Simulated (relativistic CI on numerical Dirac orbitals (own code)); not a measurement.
## Line list: Electric-dipole lines, Ra⁶⁸⁺

Computed by Dirac-Coulomb-Breit CI, separate exchange-only KLI orbitals for each configuration, model QED (radiative potential, 1s self-energy scaled to tabulated hydrogen-like ionisation energies), unscaled Slater integrals (own radial code, finite nucleus).

Configurations in the expansion (outside the closed core [Ne]): 3s2 3p6 3d2, 3s2 3p5 3d3, 3s 3p6 3d3, 3s2 3p6 3d 4s, 3s2 3p6 3d 4p, 3s2 3p6 3d 4d, 3s2 3p5 3d2 4s, 3s2 3p6 3d 4f, 3s2 3p5 3d2 4p, 3s2 3p5 3d2 4d, 3s2 3p6 4s2, 3p6 3d4, 3p5 3d5, 3p5 3d4 4s. Double excitations out of closed p, d and f shells are left out; levels of such configurations are missing from the list, as are those of other unlisted configurations, and high levels can miss mixing partners. These lack a partner that the ground configuration has and come out too high: 3s2 3p5 3d2 4p, 3s2 3p5 3d2 4d.

```
λ vac (nm)                   Lower                    Upper   A (s⁻¹)  log gf  S velocity/length
    1.0259    3s2 3p6 3d2 3F_2 [1]   3s2 3p5 3d3 3D°_1 [83]  2.04e+13   -0.02               0.85
    1.0303    3s2 3p6 3d2 3F_3 [3]   3s2 3p5 3d3 1G°_4 [92]  4.38e+12   -0.20               0.86
    1.0354    3s2 3p6 3d2 3F_3 [3]   3s2 3p5 3d3 3F°_3 [91]  7.96e+12   -0.05               0.86
    1.0365    3s2 3p6 3d2 3F_4 [7]  3s2 3p5 3d3 3D°_3 [113]  5.45e+12   -0.21               0.85
    1.0366    3s2 3p6 3d2 3P_2 [4]   3s2 3p5 3d3 3S°_1 [93]  1.75e+13   -0.07               0.85
    1.0373    3s2 3p6 3d2 1G_4 [5]   3s2 3p5 3d3 1F°_3 [95]  1.57e+13    0.25               0.85
    1.0421    3s2 3p6 3d2 3P_1 [6]   3s2 3p5 3d3 3D°_2 [94]  1.20e+13   -0.01               0.86
    1.0421    3s2 3p6 3d2 3F_3 [3]   3s2 3p5 3d3 3D°_2 [90]  1.54e+13    0.10               0.85
    1.0443   3s2 3p6 3d2 1D_2 [10]  3s2 3p5 3d3 1D°_2 [114]  1.26e+13    0.01               0.86
    1.0455    3s2 3p6 3d2 1G_4 [5]   3s2 3p5 3d3 1G°_4 [92]  1.80e+13    0.43               0.85
    1.0466   3s2 3p6 3d2 1D_2 [10]  3s2 3p5 3d3 3D°_3 [113]  8.51e+12   -0.01               0.86
    1.0468    3s2 3p6 3d2 3F_4 [7]  3s2 3p5 3d3 3D°_3 [111]  1.03e+13    0.07               0.84
    1.0470    3s2 3p6 3d2 3P_2 [4]   3s2 3p5 3d3 3F°_3 [91]  8.66e+12    0.00               0.86
    1.0512    3s2 3p6 3d2 3F_4 [7]  3s2 3p5 3d3 3F°_4 [110]  1.35e+13    0.30               0.85
    1.0515    3s2 3p6 3d2 3F_4 [7]  3s2 3p5 3d3 3G°_5 [109]  1.28e+13    0.37               0.87
    1.0532    3s2 3p6 3d2 3P_0 [2]   3s2 3p5 3d3 3D°_1 [83]  7.58e+12   -0.42               0.85
    1.0540   3s2 3p6 3d2 1D_2 [10]  3s2 3p5 3d3 3D°_1 [112]  1.52e+13   -0.12               0.85
    1.0669    3s2 3p6 3d2 3F_2 [1]   3s2 3p5 3d3 3F°_2 [82]  1.13e+13   -0.02               0.85
    1.0795    3s2 3p6 3d2 3F_3 [3]   3s2 3p5 3d3 3H°_4 [88]  2.99e+12   -0.33               0.87
    1.0951    3s2 3p6 3d2 1G_4 [5]   3s2 3p5 3d3 3I°_5 [89]  3.20e+12   -0.20               0.86
    1.1236  3s2 3p5 3d3 3I°_7 [40]    3s 3p6 3d3 3H_6 [139]  1.25e+13    0.49               0.93
    1.1237  3s2 3p5 3d3 5F°_3 [14]    3s 3p6 3d3 5F_2 [117]  8.71e+12   -0.08               0.93
    1.1240  3s2 3p5 3d3 3H°_6 [19]    3s 3p6 3d3 3G_5 [120]  1.28e+13    0.43               0.93
    1.1295  3s2 3p5 3d3 3G°_5 [20]    3s 3p6 3d3 3G_4 [119]  1.01e+13    0.24               0.94
    1.1297  3s2 3p5 3d3 3F°_4 [29]    3s 3p6 3d3 3D_3 [128]  1.18e+13    0.20               0.94
    1.1301  3s2 3p5 3d3 3F°_3 [12]     3s 3p6 3d3 3D_2 [97]  1.48e+13    0.15               0.94
    1.1304  3s2 3p5 3d3 5G°_6 [39]    3s 3p6 3d3 5F_5 [135]  1.19e+13    0.40               0.94
    1.1316  3s2 3p5 3d3 5G°_5 [37]    3s 3p6 3d3 5F_4 [134]  1.20e+13    0.32               0.95
    1.1323  3s2 3p5 3d3 5G°_4 [15]    3s 3p6 3d3 5F_3 [116]  1.14e+13    0.19               0.94
    2.1302    3s2 3p6 3d2 3F_3 [3]   3s2 3p5 3d3 3F°_3 [62]  1.72e+12   -0.09               0.75
    2.1405    3s2 3p6 3d2 1G_4 [5]   3s2 3p5 3d3 1F°_3 [69]  2.74e+12    0.12               0.72
    2.1420    3s2 3p6 3d2 3F_4 [7]   3s2 3p5 3d3 3D°_3 [79]  2.84e+12    0.14               0.72
    2.1494    3s2 3p6 3d2 3P_2 [4]   3s2 3p5 3d3 3D°_2 [66]  2.09e+12   -0.14               0.74
    2.1525    3s2 3p6 3d2 3P_1 [6]   3s2 3p5 3d3 3D°_1 [67]  2.43e+12   -0.30               0.74
    2.1538    3s2 3p6 3d2 3F_3 [3]   3s2 3p5 3d3 3D°_2 [60]  2.01e+12   -0.16               0.72
    2.1598    3s2 3p6 3d2 3P_0 [2]   3s2 3p5 3d3 3D°_1 [35]  2.54e+12   -0.27               0.74
    2.1649    3s2 3p6 3d2 3F_2 [1]   3s2 3p5 3d3 3D°_3 [34]  9.97e+11   -0.31               0.76
    2.1699    3s2 3p6 3d2 3F_2 [1]   3s2 3p5 3d3 3F°_2 [33]  2.35e+12   -0.08               0.73
    2.1762    3s2 3p6 3d2 3P_2 [4]   3s2 3p5 3d3 3S°_1 [63]  2.17e+12   -0.34               0.72
    2.1792    3s2 3p6 3d2 1G_4 [5]   3s2 3p5 3d3 1G°_4 [65]  2.67e+12    0.23               0.73
    2.1799    3s2 3p6 3d2 3P_2 [4]   3s2 3p5 3d3 3F°_3 [62]  9.60e+11   -0.32               0.75
    2.1816    3s2 3p6 3d2 3F_2 [1]   3s2 3p5 3d3 3G°_3 [32]  1.73e+12   -0.06               0.75
    2.1827    3s2 3p6 3d2 3F_2 [1]   3s2 3p5 3d3 3D°_1 [31]  2.18e+12   -0.33               0.72
    2.2054    3s2 3p6 3d2 3F_4 [7]   3s2 3p5 3d3 3F°_4 [77]  2.40e+12    0.20               0.73
    2.2585    3s2 3p6 3d2 1G_4 [5]   3s2 3p5 3d3 1H°_5 [58]  9.62e+11   -0.09               0.75
```

Terms are leading LS components. Brackets give the number of a level in order of energy, since labels repeat. The list gives strong lines, with weight on those to low levels, among the lowest 200 of 1552 levels, so that lines to higher ones, which can be the strongest, are missing. Levels whose partners in the same complex of configurations lie outside the list can be far off, and so can their lines. Rates are taken at the computed energies, electric ones in the length gauge. A velocity-to-length ratio far from 1 marks an uncertain rate.

At this charge energies of transitions that change n are usually good to better than 1 %, and those within a shell (Δn = 0) to a few per cent.

LS names give the leading component of a level, which can be under half, so a name can repeat, a term be missing and a line seem to break the LS rules.

The calculation behind this took 1.2 s (wall time) on one thread of Intel Xeon Platinum 8375C (Ice Lake). The host was shared with other jobs, which can slow a run.
